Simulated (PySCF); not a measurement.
Isomers of C5H12Si, mass 100.071 u with the commonest isotopes. Method: PySCF 2.14.0, PBE0-D3(BJ)/def2-SVP geometry optimisation, gas phase. One conformer each, none proved a minimum here; rigid rotors.

Problem. Order these by rotational constant A, smallest first.
A. `[CH3:1][CH:2]([CH3:3])[C@H:4]1[CH2:5][SiH2:6]1` with C1–C2–C4–C5 73°
B. `[CH2:1]1[CH2:2][CH2:3][SiH2:4][CH2:5][CH2:6]1` with C6–C1–C2–C3 -64°, C1–C2–C3–Si4 55°, C2–C3–Si4–C5 -45°, C3–Si4–C5–C6 45°
C. `[SiH3:1][CH2:2][CH:3]1[CH2:4][CH2:5][CH2:6]1` with Si1–C2–C3–C4 -173°, C2–C3–C4–C5 143°, C3–C4–C5–C6 -19°, C4–C5–C6–C3 19°, C2–C3–C6–C5 -143°
D. `[CH3:1][CH2:2][C@@H:3]1[CH2:4][CH2:5][SiH2:6]1` with C1–C2–C3–C4 -63°, C2–C3–C4–C5 -150°, C3–C4–C5–Si6 24°, C4–C5–Si6–C3 -19°, C2–C3–Si6–C5 140°
E. `[CH2:1]=[C:2]([CH3:3])[CH2:4][CH2:5][SiH3:6]` with C1–C2–C4–C5 -116°, C2–C4–C5–Si6 56°
F. `[CH3:1]/[CH:2]=[C:3](\[CH3:4])[CH2:5][SiH3:6]` with C2–C3–C5–Si6 -100°
G. `[CH2:1]=[CH:2][SiH2:3][CH2:4][CH2:5][CH3:6]` with C1–C2–Si3–C4 123°, C2–Si3–C4–C5 179°, Si3–C4–C5–C6 180°

Solution. B (3620 MHz), E (4036 MHz), A (4831 MHz), F (5139 MHz), D (5548 MHz), C (7232 MHz), G (9525 MHz).

Problem. Order these by radius of gyration √(Σ m r²/M), largest first.
A. `[CH3:1][CH2:2][C@@H:3]1[CH2:4][CH2:5][SiH2:6]1` with C1–C2–C3–C4 -63°, C2–C3–C4–C5 -150°, C3–C4–C5–Si6 24°, C4–C5–Si6–C3 -19°, C2–C3–Si6–C5 140°
B. `[CH2:1]=[C:2]([CH3:3])[CH2:4][CH2:5][SiH3:6]` with C1–C2–C4–C5 -116°, C2–C4–C5–Si6 56°
C. `[CH2:1]1[CH2:2][CH2:3][SiH2:4][CH2:5][CH2:6]1` with C6–C1–C2–C3 -64°, C1–C2–C3–Si4 55°, C2–C3–Si4–C5 -45°, C3–Si4–C5–C6 45°
D. `[CH3:1]/[CH:2]=[C:3](\[CH3:4])[CH2:5][SiH3:6]` with C2–C3–C5–Si6 -100°
E. `[CH2:1]=[CH:2][SiH2:3][CH2:4][CH2:5][CH3:6]` with C1–C2–Si3–C4 123°, C2–Si3–C4–C5 179°, Si3–C4–C5–C6 180°
F. `[SiH3:1][CH2:2][CH:3]1[CH2:4][CH2:5][CH2:6]1` with Si1–C2–C3–C4 -173°, C2–C3–C4–C5 143°, C3–C4–C5–C6 -19°, C4–C5–C6–C3 19°, C2–C3–C6–C5 -143°

Solution. E (2.336 Å), D (2.065 Å), F (2.033 Å), B (1.934 Å), A (1.907 Å), C (1.718 Å).

Problem. Order these by out-of-plane moment Σ m c² = (Ia + Ib − Ic)/2, largest first.
A. `[CH2:1]=[C:2]([CH3:3])[CH2:4][CH2:5][SiH3:6]` with C1–C2–C4–C5 -116°, C2–C4–C5–Si6 56°
B. `[CH3:1][CH:2]([CH3:3])[C@H:4]1[CH2:5][SiH2:6]1` with C1–C2–C4–C5 73°
C. `[CH2:1]1[CH2:2][CH2:3][SiH2:4][CH2:5][CH2:6]1` with C6–C1–C2–C3 -64°, C1–C2–C3–Si4 55°, C2–C3–Si4–C5 -45°, C3–Si4–C5–C6 45°
D. `[SiH3:1][CH2:2][CH:3]1[CH2:4][CH2:5][CH2:6]1` with Si1–C2–C3–C4 -173°, C2–C3–C4–C5 143°, C3–C4–C5–C6 -19°, C4–C5–C6–C3 19°, C2–C3–C6–C5 -143°
E. `[CH3:1]/[CH:2]=[C:3](\[CH3:4])[CH2:5][SiH3:6]` with C2–C3–C5–Si6 -100°
F. `[CH3:1][CH2:2][C@@H:3]1[CH2:4][CH2:5][SiH2:6]1` with C1–C2–C3–C4 -63°, C2–C3–C4–C5 -150°, C3–C4–C5–Si6 24°, C4–C5–Si6–C3 -19°, C2–C3–Si6–C5 140°
G. `[CH2:1]=[CH:2][SiH2:3][CH2:4][CH2:5][CH3:6]` with C1–C2–Si3–C4 123°, C2–Si3–C4–C5 179°, Si3–C4–C5–C6 180°

Solution. A (53.37 u·Å²), E (31.29 u·Å²), C (16.92 u·Å²), G (16.22 u·Å²), B (15.91 u·Å²), D (14.52 u·Å²), F (14.20 u·Å²).

```tsv
SMILES	point group	Ia (u·Å²)	Ib (u·Å²)	Ic (u·Å²)	κ	μa (D)	μb (D)	μc (D)
C1CC[SiH2]CC1	Cs	139.59	172.52	278.28	0.23	0.77	0.00	0.29
C=C(C)CC[SiH3]	C1	125.22	302.28	320.76	-0.92	0.44	0.99	0.08
CC[C@@H]1CC[SiH2]1	C1	91.09	287.15	349.83	-0.85	0.27	0.33	0.20
CC(C)[C@H]1C[SiH2]1	C1	104.62	275.18	347.98	-0.77	0.17	0.04	0.03
C/C=C(\C)C[SiH3]	C1	98.34	359.66	395.42	-0.93	0.58	0.38	0.38
[SiH3]CC1CCC1	C1	69.88	358.26	399.11	-0.95	0.70	0.43	0.11
C=C[SiH2]CCC	C1	53.06	509.41	530.03	-0.99	0.13	0.73	0.04
```

Time and hardware: 7 timed runs behind this (PBE0-D3(BJ)/def2-SVP geometry optimisation; inputs of 18 atoms) took 24 s to 2.5 min of wall time each (median 78 s), on one thread of various Arm Neoverse and Intel Xeon processors (where recorded). Some hosts were shared, so the times are rough.
